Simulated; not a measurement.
The mean radii <r> (bohr) of the occupied orbitals of an atom or ion are listed with their occupations. Method: Dirac Kohn-Sham, PBEsol, spin-unpolarised, spherical densities, point nucleus; computed with a radial shooting solver on a logarithmic mesh with Libxc functionals.

| orbital | occ. | <r> |
|---|---|---|
| 1s1/2 | 2 | 0.01479 |
| 2s1/2 | 2 | 0.06146 |
| 2p1/2 | 2 | 0.05011 |
| 2p3/2 | 4 | 0.05967 |
| 3s1/2 | 2 | 0.1598 |
| 3p1/2 | 2 | 0.1506 |
| 3p3/2 | 4 | 0.1679 |
| 3d3/2 | 4 | 0.1453 |
| 3d5/2 | 6 | 0.1505 |
| 4s1/2 | 2 | 0.3500 |
| 4p1/2 | 2 | 0.3496 |
| 4p3/2 | 4 | 0.3851 |
| 4d3/2 | 4 | 0.3851 |
| 4d5/2 | 6 | 0.3961 |
| 4f5/2 | 6 | 0.3945 |
| 4f7/2 | 8 | 0.4002 |
| 5s1/2 | 2 | 0.7503 |
| 5p1/2 | 2 | 0.7891 |
| 5p3/2 | 4 | 0.8720 |
| 5d3/2 | 4 | 1.017 |
| 5d5/2 | 6 | 1.050 |
| 6s1/2 | 2 | 1.764 |
| 6p1/2 | 2 | 2.045 |
| 6p3/2 | 4 | 2.329 |
| 7p1/2 | 0.333333 | 7.551 |
| 7p3/2 | 0.666667 | 8.291 |

Name the element and its charge. Open shells, if any, are shared by 2j + 1.

Answer. Z = 87, francium, charge 0: Fr in [Rn] 7p1. The 1s radius gives Z: for a bare nucleus <r> = (2 gamma + 1)/(2Z) with gamma = sqrt(1 - (Z/c)^2), 0.01463 bohr for Z = 87, and screening makes it slightly larger (0.01479 here). The occupations add up to 87, and the charge is Z minus that.

The run behind this took 0.19 s (wall time) on one thread (processor not recorded).
